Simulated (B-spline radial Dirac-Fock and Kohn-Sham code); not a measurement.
The computed values come from an atomic code on a B-spline grid: configuration-average Dirac-Fock orbitals.

Q: This computed X-ray form factor belongs to an atom or ion in its tabulated ground configuration. Which?

| sin θ/λ (Å⁻¹) | f₀ |
| --- | --- |
| 0.1 | 35.941 |
| 0.13 | 35.901 |
| 0.16 | 35.850 |
| 0.25 | 35.635 |
| 0.53 | 34.411 |
| 0.72 | 33.165 |
| 1.13 | 29.710 |
| 1.79 | 23.566 |
| 2.08 | 21.147 |

A: Hs⁷²⁺, with 36 electrons in [Ar] 3d10 4s2 4p6. f₀ tends to the number of electrons as s goes to zero, which the first rows give only roughly, and the rate of fall reflects the nuclear charge, 108.
